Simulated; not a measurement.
Species: Mo14+. Configuration: [Ar] 3d10. Calculated with a radial shooting solver on a logarithmic mesh with Libxc functionals: non-relativistic Kohn-Sham, LDA (Slater exchange, VWN5 correlation), spin-polarised, spherical densities, point nucleus; relativity is left out, which matters for an element this heavy.

Radial electron density D(r) = 4 pi r^2 rho(r):

| r (bohr) | D(r) (e/bohr) |
|---|---|
| 0.00323 | 5.141 |
| 0.00414 | 7.823 |
| 0.005305 | 11.65 |
| 0.006798 | 16.88 |
| 0.008711 | 23.63 |
| 0.01116 | 31.64 |
| 0.01431 | 40.06 |
| 0.01848 | 47.53 |
| 0.02368 | 51.55 |
| 0.03035 | 51.12 |
| 0.03889 | 47.28 |
| 0.04983 | 44.14 |
| 0.06386 | 46.77 |
| 0.08183 | 55.75 |
| 0.1049 | 63.73 |
| 0.1344 | 61.15 |
| 0.1722 | 49.00 |
| 0.2207 | 40.92 |
| 0.2828 | 44.49 |
| 0.3624 | 47.76 |
| 0.4643 | 37.36 |
| 0.595 | 18.92 |
| 0.7625 | 5.746 |
| 0.9771 | 0.9482 |
| 1.252 | 0.07449 |
| 1.605 | 0.002333 |

D(r) has 3 maxima, at r = 0.0261, 0.113, 0.345 bohr, and minima at 0.0515, 0.228 bohr, inside which lie 2.04, 11.29 electrons.

Timing: the calculation behind this took 3.8 s on one thread (processor not recorded).
